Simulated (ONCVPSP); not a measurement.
## Ra, ONCV: configuration errors across variants

* Element: radium (Ra)
* Generator: ONCVPSP 4.0.1
* Type: optimised norm-conserving Vanderbilt (ONCV)
* Functional: PBE
* Relativity: scalar-relativistic
* Frozen core: [Xe] 4f14 5d10
* Valence charge: 10
* Reference configuration: 6s2 6p6 7s2
* Partial waves: 6s+7s: rc 2.30 bohr, ncon 3, nbas 6, qcut 5.3 1/bohr, 2 projectors; 6p: rc 2.75 bohr, ncon 3, nbas 6, qcut 4 1/bohr, 2 projectors, debl 2 Ha; d scattering state at 0.22 Ha: rc 2.30 bohr, ncon 4, nbas 9, qcut 4.7 1/bohr, local
* Local potential: the d channel
* Core correction: Teter function, fcfact 3, rcfact 1.35

In the d channel the program set the typed energies aside and used 0.050 Ha.

All-electron excitation energies from the reference (eV): (1) 6s2 6p6 7s1 5.446; (2) 6s2 6p6 7s0 15.593; (3) 6s2 6p6 7s1.5 2.169; (4) 6s2 6p6 6d1 7s0 7.080.

3 further variants failed, have other tests or too few solved ones, and are left out.

A true bound ghost makes a file unfit for plane-wave use even where its test errors are small: the radial tests pick states by their node count and pass the ghost by.

Errors AE − PS in meV (a dash: test not solved or not reliable):

```tsv
change	(1)	(2)	(3)	(4)	bound ghosts	GHOST(+) flags above zero
base	-0.8	-1.5	-0.3	-8.7	s	none
core correction Teter function, fcfact 6.8, rcfact 1.35	-1.0	-4.1	-0.4	-10	s	none
d: nproj 1; local potential polynomial inside 1.80 bohr (lpopt 5, dvloc0 0 Ha)	-0.8	-1.5	-0.3	-7.3	none	s, p
s: nproj 4	-0.8	-1.5	-0.3	-8.7	none	s
p: nbas 8	-0.8	-1.4	-0.3	-8.6	s	none
p: qcut 4.8	-0.8	-2.1	-0.3	-9.0	s	none
p: qcut 3.4	-0.7	-1.2	-0.3	-8.5	s	none
core correction polynomial model core, fcfact 0.7	-0.9	-2.8	-0.4	-9.6	s	none
core correction Teter function, fcfact 3, rcfact 1.32	-0.7	-0.9	-0.3	-8.4	s	none
```

Task: Give the same row for: d: rc 1.98.

Result: -0.8, -1.5, -0.3, +6.0; bound ghosts: none; GHOST(+) flags above zero: s.

Run times: 9 timed runs behind this needed 5.3 to 6.5 s of wall time each (median 5.4 s), on one thread (processor not recorded).
